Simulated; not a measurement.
Two members of one family (Series AlMe2X), computed with an electronic-structure code in the gas phase. Binding counts from free atoms in the multiplicity of their measured ground term, without zero-point energy. A dash marks a value that wasn't run or was left out as unsound. The structures are stationary points that may keep the symmetry of their start.

First: AlMe2F (singlet, charge 0, PBE-D4/def2-SVP geometry).

Cartesian coordinates in Å:
```
Al 0.598 -0.259 -0.156
C -0.648 0.075 -1.628
H -0.872 1.159 -1.717
H -1.622 -0.431 -1.450
H -0.257 -0.271 -2.606
C 0.242 0.105 1.734
H -0.572 -0.552 2.112
H -0.104 1.149 1.886
H 1.132 -0.060 2.374
F 2.103 -0.916 -0.549
```

```
                 level  HOMO (eV)  LUMO (eV)  gap (eV)  vertical IE (eV)  vertical triplet (eV)  binding per atom (eV)
   r2SCAN-D4/def2-TZVP      -6.93      -0.75      6.18              9.89                   5.50                   3.89
      B97M-V/def2-TZVP      -7.00      -0.94      6.07                 –                      –                   3.89
      PBE0-D4/def2-SVP      -7.91      -0.23      7.68                 –                      –                   3.89
     PBE0-D4/def2-TZVP      -7.96      -0.34      7.62             10.08                   5.71                   3.87
CAM-B3LYP-D4/def2-TZVP      -9.34       0.54      9.88                 –                      –                   3.90
```

Second: AlMe2Cl (singlet, charge 0, PBE-D4/def2-SVP geometry).

Cartesian coordinates in Å:
```
Al -0.282 -0.098 0.561
C 0.815 1.511 0.364
H 0.387 2.182 -0.412
H 1.841 1.252 0.024
H 0.899 2.089 1.306
C -0.574 -1.425 -0.848
H 0.378 -1.940 -1.101
H -0.927 -0.941 -1.784
H -1.311 -2.199 -0.558
Cl -1.226 -0.432 2.447
```

**Question.** Estimate the same table for the second.

**Answer.** 
```json
{"level": "r2SCAN-D4/def2-TZVP", "HOMO (eV)": "-6.92", "LUMO (eV)": "-1.12", "gap (eV)": "5.80", "vertical IE (eV)": "9.67", "vertical triplet (eV)": "5.14", "binding per atom (eV)": "3.74"}
{"level": "B97M-V/def2-TZVP", "HOMO (eV)": "-6.99", "LUMO (eV)": "-1.26", "gap (eV)": "5.73", "vertical IE (eV)": "–", "vertical triplet (eV)": "–", "binding per atom (eV)": "3.74"}
{"level": "PBE0-D4/def2-SVP", "HOMO (eV)": "-7.84", "LUMO (eV)": "-0.60", "gap (eV)": "7.24", "vertical IE (eV)": "–", "vertical triplet (eV)": "–", "binding per atom (eV)": "3.74"}
{"level": "PBE0-D4/def2-TZVP", "HOMO (eV)": "-7.91", "LUMO (eV)": "-0.68", "gap (eV)": "7.23", "vertical IE (eV)": "9.88", "vertical triplet (eV)": "5.39", "binding per atom (eV)": "3.72"}
{"level": "CAM-B3LYP-D4/def2-TZVP", "HOMO (eV)": "-9.28", "LUMO (eV)": "0.25", "gap (eV)": "9.53", "vertical IE (eV)": "–", "vertical triplet (eV)": "–", "binding per atom (eV)": "3.72"}
```

Wall times with 10 atoms in the input: PBE0-D4/def2-SVP single point (2 runs), 0.75 to 1 s each; CAM-B3LYP-D4/def2-TZVP single point (2 runs), 1.6 to 2.1 s each; PBE0-D4/def2-TZVP single point (6 runs), 1.9 to 4.2 s each; PBE-D4/def2-SVP relaxation (2 runs), 4.2 to 4.3 s each; r2SCAN-D4/def2-TZVP single point (6 runs), 2.3 to 6.5 s each; B97M-V/def2-TZVP single point (2 runs), 4.4 to 6 s each. They ran on 4 threads of Arm Neoverse V1 or Arm Neoverse V2. Launch command: `dft run in.yaml --threads 4 --pin off --events-out ev --progress --plain --max-ram 3916MiB`. The times give a sense of scale, and aren't a controlled comparison. The hosts were shared with other jobs. The program was a development build.
